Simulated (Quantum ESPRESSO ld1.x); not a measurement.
The run below uses ld1.x (Quantum ESPRESSO 7.5).

```
 &input
    zed=89.0,
    iswitch=1,
    rel=1,
    lsd=1,
    dft='PW',
    config='[Rn] 7p1',
    prefix='ld1',
    max_out_wfc=37,
    file_charge='ld1.rho',
 /
```

It prints:

```
     Program LD1 v.7.5 starts

     --------------------------- All-electron run ----------------------------

     scalar relativistic calculation

     atomic number is 89.00
     dft =PW   lsd =1 sic =0 latt =0  beta=0.20 tr2=1.0E-14
     Exchange-correlation= PW
                           (   1   4   0   0   0   0   0)
     mesh =2137 r(mesh) =  99.42103 a.u. xmin = -8.00 dx = 0.00800
     1 Ry =  13.60569312 eV, c = 137.03599908

     n l     nl                  e(Ry)          e(Ha)          e(eV)
     1 0     1S 1( 1.00)     -7868.7362     -3934.3681   -107059.6096
     2 0     2S 1( 1.00)     -1453.6541      -726.8271    -19777.9721
     2 1     2P 1( 3.00)     -1220.7894      -610.3947    -16609.6860
     3 0     3S 1( 1.00)      -363.3284      -181.6642     -4943.3350
     3 1     3P 1( 3.00)      -298.1555      -149.0777     -4056.6122
     4 0     4S 1( 1.00)       -91.0728       -45.5364     -1239.1087
     4 1     4P 1( 3.00)       -69.7624       -34.8812      -949.1664
     3 2     3D 1( 5.00)      -238.7788      -119.3894     -3248.7507
     5 0     5S 1( 1.00)       -20.4629       -10.2315      -278.4125
     5 1     5P 1( 3.00)       -14.0109        -7.0055      -190.6284
     4 2     4D 1( 5.00)       -47.3754       -23.6877      -644.5758
     6 0     6S 1( 1.00)        -4.1241        -2.0621       -56.1117
     5 2     5D 1( 5.00)        -7.0319        -3.5159       -95.6738
     4 3     4F 1( 7.00)       -23.2725       -11.6363      -316.6386
     6 1     6P 1( 3.00)        -2.5863        -1.2932       -35.1886
     7 1     7P 1( 1.00)        -0.8327        -0.4163       -11.3288
     1 0     1S 2( 1.00)     -7868.7357     -3934.3679   -107059.6033
     2 0     2S 2( 1.00)     -1453.6539      -726.8269    -19777.9686
     2 1     2P 2( 3.00)     -1220.7891      -610.3945    -16609.6812
     3 0     3S 2( 1.00)      -363.3281      -181.6641     -4943.3309
     3 1     3P 2( 3.00)      -298.1552      -149.0776     -4056.6078
     4 0     4S 2( 1.00)       -91.0724       -45.5362     -1239.1024
     4 1     4P 2( 3.00)       -69.7620       -34.8810      -949.1597
     3 2     3D 2( 5.00)      -238.7785      -119.3892     -3248.7466
     5 0     5S 2( 1.00)       -20.4618       -10.2309      -278.3970
     5 1     5P 2( 3.00)       -14.0097        -7.0048      -190.6113
     4 2     4D 2( 5.00)       -47.3749       -23.6875      -644.5685
     6 0     6S 2( 1.00)        -4.1197        -2.0599       -56.0518
     5 2     5D 2( 5.00)        -7.0300        -3.5150       -95.6487
     4 3     4F 2( 7.00)       -23.2720       -11.6360      -316.6311
     6 1     6P 2( 3.00)        -2.5800        -1.2900       -35.1022
     7 1     7P 2( 0.00)        -0.7824        -0.3912       -10.6446

     final scf error:  2.2E-15 reached in  24 iterations

     Etot =  -51380.016819 Ry,  -25690.008409 Ha, -699060.741493 eV
     Total magnetization:    1.00 Bohr mag.

     Ekin =   59684.784091 Ry,   29842.392046 Ha,  812052.856457 eV
     Encl = -129372.012777 Ry,  -64686.006389 Ha,-1760195.904554 eV
     Eh   =   19169.953111 Ry,    9584.976556 Ha,  260820.499215 eV
     Exc  =    -862.741244 Ry,    -431.370622 Ha,  -11738.192610 eV

     normalization and overlap integrals

     s(1S/1S) =  1.000000  <r> =   0.0143  <r2> =    0.0003  r(max) =   0.0086
     s(1S/2S) = -0.049862
     s(1S/3S) = -0.021831
     s(1S/4S) = -0.011033
     s(1S/5S) = -0.005436
     s(1S/6S) = -0.002405
     s(2S/2S) =  1.000000  <r> =   0.0602  <r2> =    0.0043  r(max) =   0.0510
     s(2S/3S) = -0.014297
     s(2S/4S) = -0.006872
     s(2S/5S) = -0.003346
     s(2S/6S) = -0.001477
     s(2P/2P) =  1.000000  <r> =   0.0556  <r2> =    0.0038  r(max) =   0.0431
     s(2P/3P) = -0.010875
     s(2P/4P) = -0.004975
     s(2P/5P) = -0.002307
     s(2P/6P) = -0.000925
     s(2P/7P) = -0.000387
     s(3S/3S) =  1.000000  <r> =   0.1553  <r2> =    0.0276  r(max) =   0.1430
     s(3S/4S) = -0.005085
     s(3S/5S) = -0.002382
     s(3S/6S) = -0.001042
     s(3P/3P) =  1.000000  <r> =   0.1588  <r2> =    0.0293  r(max) =   0.1453
     s(3P/4P) = -0.004198
     s(3P/5P) = -0.001872
     s(3P/6P) = -0.000746
     s(3P/7P) = -0.000311
     s(4S/4S) =  1.000000  <r> =   0.3378  <r2> =    0.1288  r(max) =   0.3209
     s(4S/5S) = -0.001728
     s(4S/6S) = -0.000738
     s(4P/4P) =  1.000000  <r> =   0.3628  <r2> =    0.1494  r(max) =   0.3421
     s(4P/5P) = -0.001387
     s(4P/6P) = -0.000540
     s(4P/7P) = -0.000225
     s(3D/3D) =  1.000000  <r> =   0.1443  <r2> =    0.0243  r(max) =   0.1190
     s(3D/4D) = -0.003086
     s(3D/5D) = -0.001199
     s(5S/5S) =  1.000000  <r> =   0.7134  <r2> =    0.5690  r(max) =   0.6753
     s(5S/6S) = -0.000477
     s(5P/5P) =  1.000000  <r> =   0.8044  <r2> =    0.7265  r(max) =   0.7493
     s(5P/6P) = -0.000340
     s(5P/7P) = -0.000140
     s(4D/4D) =  1.000000  <r> =   0.3775  <r2> =    0.1641  r(max) =   0.3449
     s(4D/5D) = -0.000987
     s(6S/6S) =  1.000000  <r> =   1.5878  <r2> =    2.8130  r(max) =   1.4555
     s(5D/5D) =  1.000000  <r> =   0.9607  <r2> =    1.0496  r(max) =   0.8584
     s(4F/4F) =  1.000000  <r> =   0.3788  <r2> =    0.1688  r(max) =   0.3010
     s(6P/6P) =  1.000000  <r> =   1.9361  <r2> =    4.2028  r(max) =   1.7356
     s(6P/7P) = -0.000070
     s(7P/7P) =  1.000000  <r> =   4.5431  <r2> =   22.8635  r(max) =   4.2519
     s(1S/1S) =  1.000000  <r> =   0.0143  <r2> =    0.0003  r(max) =   0.0086
     s(1S/2S) = -0.049862
     s(1S/3S) = -0.021831
     s(1S/4S) = -0.011033
     s(1S/5S) = -0.005436
     s(1S/6S) = -0.002405
     s(2S/2S) =  1.000000  <r> =   0.0602  <r2> =    0.0043  r(max) =   0.0510
     s(2S/3S) = -0.014297
     s(2S/4S) = -0.006872
     s(2S/5S) = -0.003346
     s(2S/6S) = -0.001477
     s(2P/2P) =  1.000000  <r> =   0.0556  <r2> =    0.0038  r(max) =   0.0431
     s(2P/3P) = -0.010875
     s(2P/4P) = -0.004975
     s(2P/5P) = -0.002307
     s(2P/6P) = -0.000927
     s(2P/7P) = -0.000386
     s(3S/3S) =  1.000000  <r> =   0.1553  <r2> =    0.0276  r(max) =   0.1430
     s(3S/4S) = -0.005085
     s(3S/5S) = -0.002382
     s(3S/6S) = -0.001043
     s(3P/3P) =  1.000000  <r> =   0.1588  <r2> =    0.0293  r(max) =   0.1453
     s(3P/4P) = -0.004198
     s(3P/5P) = -0.001872
     s(3P/6P) = -0.000747
     s(3P/7P) = -0.000311
     s(4S/4S) =  1.000000  <r> =   0.3378  <r2> =    0.1288  r(max) =   0.3209
     s(4S/5S) = -0.001728
     s(4S/6S) = -0.000738
     s(4P/4P) =  1.000000  <r> =   0.3628  <r2> =    0.1494  r(max) =   0.3421
     s(4P/5P) = -0.001387
     s(4P/6P) = -0.000541
     s(4P/7P) = -0.000224
     s(3D/3D) =  1.000000  <r> =   0.1443  <r2> =    0.0243  r(max) =   0.1190
     s(3D/4D) = -0.003086
     s(3D/5D) = -0.001199
     s(5S/5S) =  1.000000  <r> =   0.7134  <r2> =    0.5689  r(max) =   0.6753
     s(5S/6S) = -0.000477
     s(5P/5P) =  1.000000  <r> =   0.8044  <r2> =    0.7265  r(max) =   0.7493
     s(5P/6P) = -0.000341
     s(5P/7P) = -0.000140
     s(4D/4D) =  1.000000  <r> =   0.3775  <r2> =    0.1641  r(max) =   0.3449
     s(4D/5D) = -0.000987
     s(6S/6S) =  1.000000  <r> =   1.5873  <r2> =    2.8105  r(max) =   1.4555
     s(5D/5D) =  1.000000  <r> =   0.9606  <r2> =    1.0493  r(max) =   0.8584
     s(4F/4F) =  1.000000  <r> =   0.3788  <r2> =    0.1688  r(max) =   0.3010
     s(6P/6P) =  1.000000  <r> =   1.9313  <r2> =    4.1780  r(max) =   1.7356
     s(6P/7P) = -0.000070
     s(7P/7P) =  1.000000  <r> =   4.5755  <r2> =   23.2711  r(max) =   4.2180

     ------------------------ End of All-electron run ------------------------
```

Run on one thread of a shared host, so times are rough (Intel(R) Xeon(R) Processor @ 2.60GHz): 0.72 s of CPU time, 0.88 s wall, 24 iterations on 2137 mesh points.
